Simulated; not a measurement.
Coulomb parameter of the 5f shell of the curium ion Cm2+ in the model configuration [Rn] 5f6.5 7p1.5, as a second difference U = [E(n + 1) + E(n - 1) - 2 E(n)] / (1)^2 with all orbitals relaxed. "Bare": the charge of the atom changes with n. "Screened": the 7p shell takes up the change at fixed total charge, which measures U(5f,5f) + U(7p,7p) - 2 U(5f,7p). Calculated with a radial shooting solver on a logarithmic mesh with Libxc functionals: scalar-relativistic Kohn-Sham, PBE, spin-unpolarised, spherical densities, point nucleus.

start: configuration [Rn] 5f6.5 7p1.5; E - E(n) (eV) 0.000
bare +1: configuration [Rn] 5f7.5 7p1.5; E - E(n) (eV) -20.690
bare -1: configuration [Rn] 5f5.5 7p1.5; E - E(n) (eV) 34.708
screened +1: configuration [Rn] 5f7.5 7p0.5; E - E(n) (eV) -11.906
screened -1: configuration [Rn] 5f5.5 7p2.5; E - E(n) (eV) 17.557

U(bare) = 14.018 eV, U(screened by 7p) = 5.651 eV, against the Slater integral F0(5f,5f) = 21.022 eV with frozen orbitals.

Time and hardware: 5 timed runs behind this took 0.21 to 0.22 s of wall time each (median 0.22 s), on one thread (processor not recorded).
